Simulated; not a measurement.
Xe II, 53 electrons, occupied as [Kr] 4d10 5s2 5p5 (the NIST ground configuration). All-electron calculation, Dirac Kohn-Sham, Wu-Cohen GGA, spin-unpolarised, spherical densities, finite nucleus; open shells are shared between the two j in proportion to 2j + 1; Fermi nuclear charge, rms radius 4.7859 fm. Program: a radial shooting solver on a logarithmic mesh with Libxc functionals.

Normalised radial functions P(r) = r R(r) (large component), r in bohr:

| r | 4p1/2 | 4p3/2 |
|---|---|---|
| 0.001244 | 0.0047 | 0.0014 |
| 0.001426 | 0.0056 | 0.0018 |
| 0.001646 | 0.0067 | 0.0024 |
| 0.001901 | 0.0081 | 0.0032 |
| 0.002196 | 0.0098 | 0.0042 |
| 0.002516 | 0.0119 | 0.0054 |
| 0.002905 | 0.0145 | 0.0071 |
| 0.003355 | 0.0178 | 0.0092 |
| 0.003875 | 0.0219 | 0.0121 |
| 0.004439 | 0.0267 | 0.0155 |
| 0.005127 | 0.0330 | 0.0202 |
| 0.005921 | 0.0409 | 0.0263 |
| 0.006838 | 0.0506 | 0.0340 |
| 0.007834 | 0.0619 | 0.0431 |
| 0.009048 | 0.0766 | 0.0553 |
| 0.01045 | 0.0945 | 0.0706 |
| 0.01207 | 0.1162 | 0.0896 |
| 0.01383 | 0.1408 | 0.1114 |
| 0.01597 | 0.1714 | 0.1392 |
| 0.01844 | 0.2071 | 0.1724 |
| 0.0213 | 0.2478 | 0.2110 |
| 0.02459 | 0.2931 | 0.2549 |
| 0.02818 | 0.3388 | 0.3005 |
| 0.03254 | 0.3883 | 0.3513 |
| 0.03758 | 0.4353 | 0.4017 |
| 0.0434 | 0.4747 | 0.4471 |
| 0.04973 | 0.4990 | 0.4798 |
| 0.05743 | 0.5033 | 0.4960 |
| 0.06632 | 0.4769 | 0.4844 |
| 0.0766 | 0.4112 | 0.4359 |
| 0.08775 | 0.3077 | 0.3494 |
| 0.1013 | 0.1529 | 0.2115 |
| 0.117 | -0.0423 | 0.0293 |
| 0.1352 | -0.2616 | -0.1839 |
| 0.1549 | -0.4664 | -0.3921 |
| 0.1788 | -0.6459 | -0.5866 |
| 0.2065 | -0.7470 | -0.7144 |
| 0.2385 | -0.7324 | -0.7360 |
| 0.2733 | -0.5920 | -0.6338 |
| 0.3156 | -0.3110 | -0.3905 |
| 0.3645 | 0.0747 | -0.0319 |
| 0.421 | 0.5052 | 0.3886 |
| 0.4862 | 0.9039 | 0.7972 |
| 0.557 | 1.1846 | 1.1035 |
| 0.6433 | 1.3306 | 1.2875 |
| 0.7429 | 1.3079 | 1.3047 |
| 0.8579 | 1.1449 | 1.1741 |
| 0.9829 | 0.9136 | 0.9611 |
| 1.135 | 0.6479 | 0.7007 |
| 1.311 | 0.4114 | 0.4583 |
| 1.514 | 0.2325 | 0.2675 |
| 1.735 | 0.1209 | 0.1439 |
| 2.003 | 0.0529 | 0.0655 |
| 2.314 | 0.0198 | 0.0257 |
| 2.672 | 0.0062 | 0.0085 |
| 3.061 | 0.0018 | 0.0025 |
| 3.535 | 0.0004 | 0.0006 |
| 4.083 | 0.0001 | 0.0001 |
| 4.715 | 0.0000 | 0.0000 |
| 5.402 | 0.0000 | 0.0000 |
| 6.239 | 0.0000 | 0.0000 |
| 7.205 | 0.0000 | 0.0000 |

4p1/2: eigenvalue -159.64 eV, 2 radial nodes at r = 0.114, 0.355 bohr, <r> = 0.746 bohr, 90 % of the charge inside 1.09 bohr. 4p3/2: eigenvalue -147.31 eV, 2 radial nodes at r = 0.120, 0.369 bohr, <r> = 0.774 bohr, 90 % of the charge inside 1.13 bohr.

Time and hardware: the calculation behind this took 0.1 s of wall time on one thread (processor not recorded).
